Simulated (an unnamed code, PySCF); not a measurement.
The unnamed code was given this input:
Unnamed-code input:
```yaml
crystal:
  periodic: [false, false, false]
  atoms:
    - {symbol: F, position_ang: [2.31105681, -0.60630354, 0.44802213]}
    - {symbol: C, position_ang: [1.21661307, -0.19266073, -0.15737279]}
    - {symbol: F, position_ang: [1.43520919, 0.16637079, -1.40914534]}
    - {symbol: C, position_ang: [-0.02232275, -0.14002458, 0.44908467]}
    - {symbol: F, position_ang: [-0.08594854, -0.53913187, 1.72909540]}
    - {symbol: C, position_ang: [-1.20234980, 0.28213038, -0.12957288]}
    - {symbol: F, position_ang: [-1.29668040, 0.70258278, -1.37774912]}
    - {symbol: F, position_ang: [-2.35826408, 0.31018513, 0.50168426]}
basis:
  gaussian:
    orbitals: STO-3G
hamiltonian:
  xc: blyp
magnetization: {spin_polarized: true, initial_magnetization: 1}
accuracy: high
```

Problem. Convert this to an input for PySCF.

Solution. This is not unique; one that fits is 
```python
from pyscf import gto, scf, dft

mol = gto.M(
    atom='''
F     2.31105681   -0.60630354    0.44802213
C     1.21661307   -0.19266073   -0.15737279
F     1.43520919    0.16637079   -1.40914534
C    -0.02232275   -0.14002458    0.44908467
F    -0.08594854   -0.53913187    1.72909540
C    -1.20234980    0.28213038   -0.12957288
F    -1.29668040    0.70258278   -1.37774912
F    -2.35826408    0.31018513    0.50168426
''',
    basis='sto-3g',
    spin=1,
    verbose=3,
)

mf = dft.UKS(mol)
mf.xc = 'blyp'
mf.grids.atom_grid = (99, 590)
mf.grids.prune = None
mf.kernel()
```

Both were run: the unnamed code gave -604.567700 Eh and PySCF -604.567699 Eh, 0.001 mEh apart.
